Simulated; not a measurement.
Lr II, configuration [Rn] 5f14 7s2.

Calculated with a radial shooting solver on a logarithmic mesh with Libxc functionals: scalar-relativistic Kohn-Sham, r2SCAN, spin-polarised, spherical densities, finite nucleus; meta-GGA in the generalised Kohn-Sham scheme; Fermi nuclear charge, rms radius 5.95 fm (estimated from 0.836 A^(1/3) + 0.57 fm).

Energy parts (eV):
| part | energy |
|---|---|
| total | -1020329.74 |
| kinetic | 1268460.33 |
| electron-nucleus | -2645474.50 |
| Hartree | 372516.38 |
| exchange-correlation | -15831.94 |

Orbitals (lengths in bohr, moments of r in powers of bohr; <r^-3> diverges for s and p1/2; r(max) is where P^2 peaks; r(90%) holds 90 % of the orbital's charge):
orbital  occ.  eigenvalue (eV)   <1/r>  <r^-3>  r(90%)    r(max)
1s          2        -153916.2   153.0       -  0.0215  0.006490
2s          2        -30163.50   36.17       -  0.0753   0.04014
2p          6        -23889.48   27.99   78170  0.0761   0.03566
3s          2        -7903.421   13.15       -   0.183    0.1147
3p          6        -6200.391   10.91   19880   0.196    0.1205
3d         10        -4972.772   9.950    1955   0.186   0.09926
4s          2        -2155.280   5.761       -   0.379    0.2543
4p          6        -1600.532   4.896    5549   0.420    0.2774
4d         10        -1130.278   4.405   508.6   0.443    0.2799
4f         14        -664.7552   4.059   117.8   0.443    0.2389
5s          2        -511.2280   2.668       -   0.756    0.5156
5p          6        -332.9960   2.251    1447   0.867    0.5795
5d         10        -169.3449   1.900   113.0    1.02    0.6430
6s          2         -80.2810   1.135       -    1.67     1.075
6p          6         -38.7737  0.8630   218.8    2.17     1.314
5f         14         -20.1620   1.351   14.82    1.57    0.7610
7s          2         -11.5281  0.3885       -    4.64     2.812

The highest occupied level is 7s at -11.528 eV. Summed over all electrons, <r^2> = 70.21 bohr^2, which gives a Langevin (diamagnetic) susceptibility term of -55.6 x 10^-6 cm^3/mol. The density falls to 0.001 e/bohr^3 at r = 4.59 bohr. For comparison, the ionisation energy in NIST's Atomic Spectra Database is 14.54 eV (theoretical). In exact Kohn-Sham theory the highest level is minus the ionisation energy, but local and semilocal functionals leave it too shallow, through self-interaction and a potential that decays too fast; potentials with the right tail come closer. The electron density at the nucleus is 1.781e+07 e/bohr^3 (large components only).

Beside tabulated values, note that scalar-relativistic runs lack spin-orbit coupling.

Cost: the calculation behind this took 0.44 s of wall time on one thread (processor not recorded).
